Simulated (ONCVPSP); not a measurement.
# Ac: one change to an ONCV potential, before and after

* Element: Ac (Z = 89)
* Generator: ONCVPSP 4.0.1
* Type: optimised norm-conserving Vanderbilt (ONCV)
* Functional: revPBE
* Relativity: scalar-relativistic
* Frozen core: [Xe] 4f14 5d10
* Valence charge: 11
* Reference configuration: 6s2 6p6 6d1 7s2
* Partial waves: 6s+7s: rc 2.20 bohr, ncon 4, nbas 8, qcut 4.3 1/bohr, 2 projectors; 6p: rc 2.45 bohr, ncon 4, nbas 7, qcut 5.7 1/bohr, 3 projectors, debl 1.3 Ha; 6d: rc 3.05 bohr, ncon 4, nbas 7, qcut 3.6 1/bohr, 2 projectors, debl 3.1 Ha; f scattering state at 0.47 Ha: rc 2.85 bohr, ncon 4, nbas 9, qcut 3.6 1/bohr, 2 projectors, debl 1.6 Ha
* Local potential: polynomial inside 1.60 bohr (lpopt 5, dvloc0 1 Ha)
* Core correction: polynomial model core, fcfact 0.2

In the f channel the program set the typed energies aside and used 0.002, 1.602 Ha.

All-electron outer shells of the reference configuration (revPBE, scalar-relativistic, ld1.x):

| shell | level (eV) | outermost node (bohr) | outermost maximum (bohr) |
| --- | --- | --- | --- |
| 5d | -80.12 | 0.45 | 0.86 |
| 6s | -40.56 | 0.84 | 1.47 |
| 6p | -20.11 | 0.95 | 1.75 |
| 7s | -3.90 | 1.90 | 3.76 |
| 6d | -2.22 | 1.17 | 2.65 |

Change: s: qcut 3.6; p: qcut 4.7; d: qcut 3; f: qcut 3.

Cutoffs: the cutoffs (Ha) at which the residual kinetic energy of the hardest occupied pseudo-wave falls to 1 and 0.1 mHa per electron; they do not see the model core or the augmentation charge, which bear on the density cutoff. Errors are all-electron minus pseudo energies relative to the spin-unpolarised reference configuration.

Task: Predict the effect on cutoff, ghosts and configuration errors.

Result: The potential gets harder (10 Ha and 26 Ha → 19 Ha and 36 Ha); of the 3 tests that both files solve, the error grows in 1 and shrinks in 0 by more than 15 % and 0.3 meV (median size 3.1 → 3.4 meV); neither file shows a bound ghost.

| quantity | base | changed |
| --- | --- | --- |
| cutoff, loose | 10 Ha | 19 Ha |
| cutoff, tight | 26 Ha | 36 Ha |
| loose cutoff by channel | s 8.7 Ha, p 10 Ha, d 3.7 Ha | s 19 Ha, p 8.5 Ha, d 3.7 Ha |
| bound ghosts | none | none |
| GHOST(+) flags under 300 eV | s at 15.1 eV, d at 136.6 eV, p at 170.0 eV | s at 17.6 eV, d at 139.1 eV, p at 170.1 eV |
| tests with a reliable result | 3 of 4 | 3 of 4 |
| error for 6s2 6p6 6d1 7s1, meV [ΔE 6.19 eV] | -2.8 | -3.1 |
| error for 6s2 6p6 6d1 7s0, meV [ΔE 17.32 eV] | -10 | -13 |
| error for 6s2 6p6 6d1.5 7s1.5, meV [ΔE 0.85 eV] | -3.1 | -3.4 |
| s: phases at 2.23 bohr within 0.05 rad from the reference energy up to (Ha; the scan ends near 5) | 0.5 | 0.6 |
| p: phases at 2.48 bohr within 0.05 rad from the reference energy up to (Ha; the scan ends near 5) | to the end of the scan | to the end of the scan |
| d: phases at 3.10 bohr within 0.05 rad from the reference energy up to (Ha; the scan ends near 5) | 1.4 | 1.5 |
| f: phases at 2.90 bohr within 0.05 rad from the reference energy up to (Ha; the scan ends near 5) | 0.6 | 0.3 |
| rms error of d²Exc/dni dnj with the model core, mHa | 0.75 | 1.00 |

Base: The cutoffs count occupied waves only; projector 2 of the f channel, the hardest unoccupied one, needs 53 Ha at the loose tolerance. Changed file: The cutoffs count occupied waves only; projector 2 of the f channel, the hardest unoccupied one, needs 51 Ha at the loose tolerance.

Of two timed runs behind this, the shorter took 5.5 s of wall time and the longer 5.6 s, on one thread (processor not recorded).
